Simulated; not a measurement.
Pa, 91 electrons, occupied as [Rn] 5f2 6d1 7s2.

Calculated with a radial shooting solver on a logarithmic mesh with Libxc functionals: Dirac Kohn-Sham, Slater X-alpha with alpha = 0.782, spin-unpolarised, spherical densities, point nucleus; open shells fill j = l - 1/2 first.

Energy parts (eV):
| part | energy |
|---|---|
| total | -744389.51 |
| kinetic | 908157.79 |
| electron-nucleus | -1917014.53 |
| Hartree | 278728.48 |
| exchange | -14261.26 |

Orbitals (lengths in bohr, moments of r in powers of bohr; <r^-3> diverges for s and p1/2; r(max) is where P^2 peaks):
orbital  occ.  eigenvalue (eV)    r(max)  <r^-3>       <r^4>  small-component weight
1s1/2       2        -112889.6  0.008272       -   2.069e-07                1.24e-01
2s1/2       2        -21022.06   0.04931       -  0.00002821                2.93e-02
2p1/2       2        -20273.26   0.03528       -  0.00001618                2.94e-02
2p3/2       4        -16636.01   0.04409   34040  0.00003005                2.50e-02
3s1/2       2        -5293.060    0.1391       -    0.001003                1.00e-02
3p1/2       2        -4951.443    0.1288       -   0.0008522                9.99e-03
3p3/2       4        -4114.931    0.1463    8410    0.001338                8.68e-03
3d3/2       4        -3570.091    0.1125    1497   0.0008483                8.58e-03
3d5/2       6        -3399.111    0.1172    1159   0.0009660                8.25e-03
4s1/2       2        -1340.952    0.3096       -     0.02048                3.63e-03
4p1/2       2        -1187.228    0.3056       -     0.02089                3.53e-03
4p3/2       4        -969.7529    0.3398    2208     0.03158                3.02e-03
4d3/2       4        -723.6663    0.3276   368.1     0.03330                2.82e-03
4d5/2       6        -683.4603    0.3375   277.3     0.03736                2.70e-03
4f5/2       6        -359.6191    0.2874   68.05     0.04057                2.36e-03
4f7/2       8        -349.2031    0.2917   63.77     0.04291                2.31e-03
5s1/2       2        -295.9645    0.6450       -      0.3756                1.16e-03
5p1/2       2        -236.5957    0.6643       -      0.4544                1.06e-03
5p3/2       4        -185.5212    0.7363   516.3      0.6950                8.92e-04
5d3/2       4         -98.5874    0.7988   70.44       1.207                7.02e-04
5d5/2       6         -91.0312    0.8227   52.31       1.372                6.64e-04
6s1/2       2         -45.8590     1.377       -       9.143                2.81e-04
6p1/2       2         -28.7772     1.505       -       15.15                2.23e-04
6p3/2       4         -20.3979     1.700   81.17       26.33                1.72e-04
7s1/2       2          -3.9454     3.513       -       563.0                3.60e-05
5f5/2       2          -3.0270     1.089   5.170       23.93                2.72e-04
6d3/2       1          -2.4733     2.384   4.717       283.3                6.32e-05
5f7/2       0          -2.2858     1.111   4.666       30.31                2.58e-04
6d5/2       0          -1.9912     2.510   3.222       379.9                5.52e-05

The highest occupied level is 6d3/2 at -2.473 eV. For comparison, the ionisation energy in NIST's Atomic Spectra Database is 5.9 eV (semi-empirical). In exact Kohn-Sham theory the highest level is minus the ionisation energy, but local and semilocal functionals leave it too shallow, through self-interaction and a potential that decays too fast; potentials with the right tail come closer. Summed over all electrons, <r^2> = 103.7 bohr^2, which gives a Langevin (diamagnetic) susceptibility term of -82.1 x 10^-6 cm^3/mol. The density falls to 0.001 e/bohr^3 at r = 5.37 bohr.

Beside tabulated values, note that spin-unpolarised runs miss the spin-polarisation part of the exchange energy of open shells.

Run time: the run behind this needed 0.28 s on one thread (processor not recorded).
